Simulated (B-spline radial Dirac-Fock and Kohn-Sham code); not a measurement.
# Photoelectron lines of Th³⁺ at 12000 eV

System: Th³⁺, configuration [Rn] 5f1.

Calculated with a radial finite-basis atomic code, using independent-particle photoionisation in a Dirac-Hartree-Slater potential with a Latter tail, all multipoles, thresholds from Dirac-Fock ΔSCF. The asymmetry parameter β is from the dipole term alone. Kinetic energies are from the vacuum level. Open shells are spread statistically over j, without multiplet splitting.

```csv
subshell,electrons,binding (eV),kinetic (eV),σ (kb),β
3s,2,5218.5,6781.5,3.76,1.86
3p1/2,2,4864.8,7135.2,5.23,1.59
3p3/2,4,4080.7,7919.3,9.02,1.71
3d3/2,4,3520.1,8479.9,5.38,1.31
3d5/2,6,3361.5,8638.5,6.77,1.17
4s,2,1363.2,10636.8,1.11,1.87
4p1/2,2,1204.6,10795.4,1.36,1.63
4p3/2,4,1000.8,10999.2,2.25,1.76
4d3/2,4,746.0,11254.0,1.20,1.33
4d5/2,6,708.3,11291.7,1.51,1.14
4f5/2,6,371.9,11628.1,0.161,0.76
4f7/2,8,362.7,11637.3,0.192,0.72
5s,2,325.4,11674.6,0.283,1.87
5p1/2,2,262.9,11737.1,0.317,1.64
5p3/2,4,216.8,11783.2,0.513,1.77
5d3/2,4,122.1,11877.9,0.223,1.32
5d5/2,6,115.3,11884.7,0.276,1.13
5f5/2,0.43,26.84,11973.2,0.00103,0.75
5f7/2,0.57,26.35,11973.6,0.00121,0.71
6s,2,73.43,11926.6,0.0586,1.87
6p1/2,2,53.46,11946.5,0.0572,1.64
6p3/2,4,45.31,11954.7,0.0891,1.77
```

Branching ratios of the spin-orbit partners (statistical value in brackets): 3p 1.73 (2.00), 3d 1.26 (1.50), 4p 1.66 (2.00), 4d 1.25 (1.50), 4f 1.19 (1.33), 5p 1.62 (2.00), 5d 1.24 (1.50), 5f 1.17 (1.33), 6p 1.56 (2.00).
